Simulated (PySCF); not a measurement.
Question: What does the GFN2-xTB structure of `C[SiH2][Si@H](C)F` look like in three dimensions?

Answer: 
```
atom  x, y, z in Å
C1    -2.4907    0.0418   -0.4181
Si2   -0.9569   -0.5134    0.5567
Si3    0.8976    0.7139   -0.0742
C4     2.5124   -0.2819   -0.0603
F5     1.1259    1.8916    1.0230
H6    -2.7258    1.0849   -0.2242
H7    -3.3636   -0.5458   -0.1490
H8    -2.3413   -0.0665   -1.4890
H9    -1.2738   -0.4083    1.9900
H10   -0.7549   -1.9489    0.2931
H11    0.8232    1.4988   -1.3099
H12    2.5244   -1.0365   -0.8406
H13    2.6476   -0.7919    0.8902
H14    3.3751    0.3619   -0.2099
```

Any rigid rotation of these coordinates is as good. Atoms count from 1 in this order. Si2 (SiH2 silicon) is distorted tetrahedral (angles from 105.9° to 113.6°). Si3 (fluorine-bound silicon) is distorted tetrahedral (angles from 100.8° to 118.3°).

Bonds between heavy atoms (Å): C1–Si2 1.900, Si2–Si3 2.312, Si3–C4 1.897, Si3–F5 1.626.

Structure optimised with GFN2-xTB, isolated species.

Point group: C1 (no symmetry element, even within 0.4 Å). No frequency check. One conformer, not necessarily the lowest (C1–Si2–Si3–C4 -145°).

These are computed values.

Cost: the PBE0/pcSseg-1 NMR shielding run behind this (14 atoms in its input) needed 14 s (wall time) on one thread of Intel Xeon Platinum 8488C, with a peak memory of 0.69 GiB. The host was shared with other jobs, which can slow a run.
